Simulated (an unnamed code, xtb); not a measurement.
## A geometry optimisation of CHAlS2 with r2SCAN-D4/def2-SVP

The starting geometry of this gas-phase triplet was built from a drawn formula by distance geometry and a force field; its bonds are those of `[Al][SH]=C=S`.

| atom | x (Å) | y (Å) | z (Å) |
| --- | --- | --- | --- |
| C | -0.4005 | -2.2006 | 0.6327 |
| Al | -2.4809 | -1.1107 | -1.3358 |
| S | -1.9312 | -1.9118 | 0.7181 |
| S | 1.0015 | -2.4609 | 0.5327 |
| H | -2.0203 | -0.7493 | 1.5300 |

Question: Predict what becomes of its bonds when it is optimised with r2SCAN-D4/def2-SVP.

Answer: A new bond forms, giving a structure given below by its coordinates. Distances that change by over a tenth: C1–S3 (1.56 → 1.81 Å), C1–S4 (1.43 → 1.64 Å), Al2–S3 (2.27 → 2.65 Å). Contacts that close: C1–Al2 (3.06 → 1.97 Å).

The energy falls by 2.82 eV over 14 steps:

| step | E − E(last) (eV) |
| --- | --- |
| 1 | 2.824 |
| 2 | 1.937 |
| 4 | 1.463 |
| 5 | 1.176 |
| 7 | 0.356 |
| 8 | 0.069 |
| 10 | 0.008 |
| 11 | 0.002 |
| 13 | 0.000 |
| 14 | 0.000 |

Final geometry (Å):

```xyz
5

C    -0.7060   -1.9686    0.0777
Al   -1.8622   -1.4282   -1.4237
S    -2.1556   -1.9459    1.1552
S     0.8475   -2.3255    0.4495
H    -1.9550   -0.7650    1.8192
```

From the same start GFN2-xTB reaches the same bonding as this run.

No frequencies were run, so the end isn't proven a minimum. Open shells are spin-unrestricted. The triplet needn't be the ground state. Run with the unnamed code, 4.7 min on 1 thread of Intel(R) Xeon(R) Processor @ 2.50GHz (Skylake/Cascade Lake), on a shared host.
